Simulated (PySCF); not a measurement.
PySCF 2.14 output of an unrestricted LDA calculation on a single atom or ion in cc-pwCVTZ-X2C (13s12p10d8f4g1h, 202 functions), with the spin-free X2C one-electron Hamiltonian (Gaussian nucleus):

```
SCF conv_tol = 1e-09
number electrons alpha = 51  beta = 46
    P. A. M. Dirac.,  Math. Proc. Cambridge Philos. Soc. 26, 376 (1930)
    F. Bloch.,  Z. Phys. 57, 545 (1929)
    S. H. Vosko, L. Wilk, and M. Nusair.,  Can. J. Phys. 58, 1200 (1980)
cycle= 1 E= -32926.5873769442  delta_E= -0.0579  |g|= 0.347  |ddm|= 0.621
cycle= 2 E= -32926.5544932865  delta_E= 0.0329  |g|= 0.666  |ddm|= 0.26
cycle= 3 E= -32926.59857131  delta_E= -0.0441  |g|= 0.023  |ddm|= 0.175
cycle= 4 E= -32926.598594777  delta_E= -2.35e-05  |g|= 0.00805  |ddm|= 0.00773
cycle= 5 E= -32926.5986063881  delta_E= -1.16e-05  |g|= 0.000345  |ddm|= 0.00328
cycle= 6 E= -32926.5986064038  delta_E= -1.57e-08  |g|= 3.85e-05  |ddm|= 0.000202
cycle= 7 E= -32926.5986064039  delta_E= -1.67e-10  |g|= 8.46e-06  |ddm|= 2.4e-05
converged SCF energy = -32926.5986064039  <S^2> = 8.7511654  2S+1 = 6.0003885
```

The run itself started from symmetry-adapted Hartree-Fock orbitals and held the occupation by maximum overlap, on a logarithmic radial grid, so the iterations belong to that start.

Problem. Which element, charge and spin multiplicity is this?

Solution. Cf+ (californium, charge +1), multiplicity 6; the state was [Rn] 5f10 7s1, one real determinant.

⟨L²⟩ = 34.01 against 42 for a pure I term, so this real determinant mixes terms. Spin-orbit coupling, absent here, splits the open shell strongly.

Run time: the PySCF run behind this took 12 s of wall time on one thread of Arm Neoverse V1. The host was shared with other jobs. Work shared with other runs, such as the integrals, isn't counted.
